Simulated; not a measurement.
Results of a calculation; reference values are marked as such.
Species: Ta I. Configuration: [Xe] 4f14 5d3 6s2.

Level of theory: Dirac Kohn-Sham, PBE, spin-unpolarised, spherical densities, point nucleus; open shells fill j = l - 1/2 first (a radial shooting solver on a logarithmic mesh with Libxc functionals).

Energy parts (hartree):
total: -15625.9339
kinetic: 17545.5442
electron-nucleus: -38978.5678
Hartree: 6124.4443
exchange-correlation: -317.3546

Orbitals (lengths in bohr, moments of r in powers of bohr):
orbital  occ.  eigenvalue (hartree)   <1/r>       <r^4>      <r>      <r^2>
1s1/2       2             -2472.459   85.48   6.202e-07  0.01866  0.0004785
2s1/2       2             -424.4896   20.75  0.00009334  0.07833   0.007315
2p1/2       2             -405.6339   20.71  0.00005640  0.06487   0.005233
2p3/2       4             -358.9507   17.50  0.00008124  0.07271   0.006436
3s1/2       2             -97.22499   7.615    0.003463   0.2043    0.04785
3p1/2       2             -88.85593   7.529    0.003065   0.1943    0.04397
3p3/2       4             -78.80566   6.699    0.004018   0.2088    0.05060
3d3/2       4             -64.69653   6.591    0.002743   0.1829    0.03932
3d5/2       6             -62.50781   6.394    0.002979   0.1874    0.04114
4s1/2       2             -19.80930   3.196     0.08218   0.4586     0.2377
4p1/2       2             -16.36070   3.084     0.09033   0.4644     0.2458
4p3/2       4             -14.04674   2.796      0.1187   0.4975     0.2818
4d3/2       4              -8.38598   2.578      0.1554   0.5165     0.3096
4d5/2       6              -7.96096   2.509      0.1696   0.5279     0.3233
5s1/2       2              -2.66207   1.222       2.765    1.102      1.365
5p1/2       2              -1.66533   1.089       4.464    1.222      1.695
5p3/2       4              -1.34464  0.9861       6.343    1.329      2.010
4f5/2       6              -0.93014   2.018      0.6640   0.6342     0.5121
4f7/2       8              -0.85734   1.987      0.7248   0.6452     0.5315
6s1/2       2              -0.19659  0.3816       257.4    3.319      12.59
5d3/2       3              -0.13738  0.6049       83.88    2.219      6.102
5d5/2       0              -0.11638  0.5759       106.9    2.337      6.812

The highest occupied level is 5d3/2 at -3.738 eV. Summed over all electrons, <r^2> = 71.08 bohr^2, which gives a Langevin (diamagnetic) susceptibility term of -56.3 x 10^-6 cm^3/mol. For comparison, the ionisation energy in NIST's Atomic Spectra Database is 7.550 eV (measured). In exact Kohn-Sham theory the highest level is minus the ionisation energy, but local and semilocal functionals leave it too shallow, through self-interaction and a potential that decays too fast; potentials with the right tail come closer. The density falls to 0.001 e/bohr^3 at r = 4.89 bohr.

Beside tabulated values, note that spin-unpolarised runs miss the spin-polarisation part of the exchange energy of open shells.

The run behind this took 0.18 s on one thread (processor not recorded).
